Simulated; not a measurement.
Rh4+, configuration [Ar] 3d10 4s2 4p5 4d5 5d1 (not the ground configuration). Calculated with a radial shooting solver on a logarithmic mesh with Libxc functionals: scalar-relativistic Kohn-Sham, r2SCAN, spin-polarised, spherical densities, finite nucleus; open shells are filled with parallel spins first (spin-orbit coupling, left out, can overturn this in heavy ions); meta-GGA in the generalised Kohn-Sham scheme; Fermi nuclear charge, rms radius 4.4945 fm.

Normalised radial functions P(r) = r R(r), r in bohr:

```
   r/bohr * 4s down, o 4p down, + 5s up (the largest magnitude, 1.13, reaches the edge; | marks zero, & curves that meet)
  0.00229                             o+*
 0.003556                             o+ *
 0.005477                             o + *
 0.008437                             |o+  *
   0.0131                             |o +  *
  0.02018                             |  &  *
  0.03108                             |+ * o
  0.04788                           *+|       o
  0.07434                    *    +   |        o
   0.1145                    *    +   |     o
   0.1764                        o    |+*
   0.2739               o             |      +       *
   0.4218                        o    | +   *
   0.6498        *          +         |                 o
    1.001  *                     +    |                          o
    1.554                  *          |             &
    2.394                            *|  o              +
    3.687                             &     +
    5.725                             &+
    8.819                             &
```

4s down: eigenvalue -142.55 eV, 3 radial nodes at r = 0.0411, 0.165, 0.464 bohr, <r> = 0.958 bohr, 90 % of the charge inside 1.38 bohr. 4p down: eigenvalue -108.27 eV, 2 radial nodes at r = 0.147, 0.470 bohr, <r> = 1.04 bohr, 90 % of the charge inside 1.52 bohr. 5s up (empty): eigenvalue -45.284 eV, 4 radial nodes at r = 0.0411, 0.164, 0.447, 1.13 bohr, <r> = 2.22 bohr, 90 % of the charge inside 3.16 bohr.

Run time: the run behind this needed 0.25 s on one thread (processor not recorded).
